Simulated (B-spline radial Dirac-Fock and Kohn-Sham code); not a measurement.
# Auger decay of the K hole in Es³⁺

System: the Es³⁺ ion, [Rn] 5f10.

These are calculated numbers from a B-spline atomic structure program; the model is independent-particle rates on relativistic LDA orbitals of the hole state (multipoles up to L = 3, Coulomb Auger matrix elements, transition energies from Dirac-Fock). Kinetic energies are configuration averages from the vacuum level; the two-hole energies are estimated from single-hole states. The rates lack the Breit term, which in heavy atoms raises K-L1L1 and K-L1L2.

```tsv
transition	kinetic energy (eV)	width (meV)	share (%)
K-L1L1	84412.2	259	11.0
K-L1L2	85341.3	437	18.5
K-L2L2	86151.5	23.1	1.0
K-L1L3	90876.5	187	7.9
K-L2L3	91732.0	395	16.7
K-L3L3	97255.7	112	4.8
K-L1M1	104438.1	108	4.6
K-L1M2	104837.8	104	4.4
K-L2M1	105350.9	72.7	3.1
K-L1M3	106160.2	47.7	2.0
K-L2M3	107079.2	85.6	3.6
K-L1N1	109613.7	29.3	1.2
K-L1N2	109804.4	28.3	1.2
K-L3M1	110841.1	29.5	1.2
K-L3M2	111247.3	71.0	3.0
K-L3M3	112573.3	48.8	2.1
```

The listed channels hold 86 % of the non-radiative rate. Summed by principal shells, of 2.36 eV in all: KLL 59.8 %, KLM 26.1 %, KLN 7.0 %, KMM 2.7 %, KLO 1.8 %, KMN 1.5 %.
